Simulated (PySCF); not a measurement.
# Structure revision by computed shifts

A compound C₆H₈N₂OSi gives the data below (simulated from a calculation) and was assigned the structure `C=C[Si@H](C=O)/N=C(/C)C#N`.

¹³C{¹H} NMR (computed): δ 244.4 (CH), 162.2 (C), 138.4 (CH), 127.2 (CH2), 116.4 (C), 58.0 (CH2).

¹H NMR (500 MHz, computed): δ 12.29 (t, 1H), 6.64 (m, 1H), 5.71 (m, 1H), 5.67 (m, 1H), 5.09 (d, 2H), 3.59 (d, 2H).

[PySCF: NMR shieldings at PBE0/pcSseg-1/GIAO; geometry from GFN2-xTB; equivalent nuclei averaged; in vacuum; relativity neglected; one conformer]

δ = σ(ref) − σ, references computed at the same level: TMS for ¹H (σref 31.72), ¹³C (σref 186.93).

(1) Compare with the shifts computed for the proposed structure, pairing carbons in order of shift.

(2) Which isomer fits?

Answers

(1) Structure with atom numbers: `[CH2:1]=[CH:2][Si@H:3]([CH:4]=[O:5])/[N:6]=[C:7](/[CH3:8])[C:9]#[N:10]`. Hydrogens are named by the atom that carries them.

| atom | computed for proposal | given list | difference |
| --- | --- | --- | --- |
| C4 | 243.2 | 244.4 | -1.2 |
| C7 | 159.7 | 162.2 | -2.5 |
| C1 | 146.1 | 138.4 | +7.7 |
| C2 | 139.8 | 127.2 | +12.6 |
| C9 | 116.8 | 116.4 | +0.4 |
| C8 | 35.7 | 58.0 | -22.3 |

The rms difference is 11.0 ppm and the largest -22.3 ppm at C8 (methyl carbon). The carbon types in order of shift don't match either: CH, C, CH2, CH, C, CH3 for the proposal against CH, C, CH, CH2, C, CH2 in the data. The proposal doesn't fit.

(2) `InChI=1S/C6H8N2OSi/c1-2-3-6(4-7)8-10-5-9/h2,5H,1,3,10H2/b8-6-`.

Carbon types of the structure: 2 × C, 2 × CH, 2 × CH2, leaving 2 H on heteroatoms. δC 162.2: C=N carbon. δC 138.4: alkene CH; the olefinic region. δC 127.2: terminal =CH2 carbon; as expected for a trigonal carbon in a double bond. δC 116.4: nitrile carbon; this is the usual window of a C≡N carbon, which has no attached hydrogen.

Other isomers checked: N#CCCc1cnoc1[SiH3] (rms 49.5 ppm).

The data come from this structure; uniqueness wasn't tested.

Shifts are as computed. Against solution values, carbons near 30 ppm lie about +3 ppm off and those near 130 ppm about +5 ppm. Of 1211 compounds with measured shifts, 218 miss one by over three times the rms of a fit or turn the order of signals round; such compounds aren't used in these exercises. Multiplicities follow the n + 1 count of equivalent neighbours, as no J values were calculated; m marks all less simple cases, F and P coupling included.

Run times: 3 timed runs behind this (PBE0/pcSseg-1 NMR shielding; inputs of 18 atoms) took 43 s to 1.8 min of wall time each, on one thread of Arm Neoverse N1 or Intel Xeon 6975P-C. The hosts were shared with other jobs.
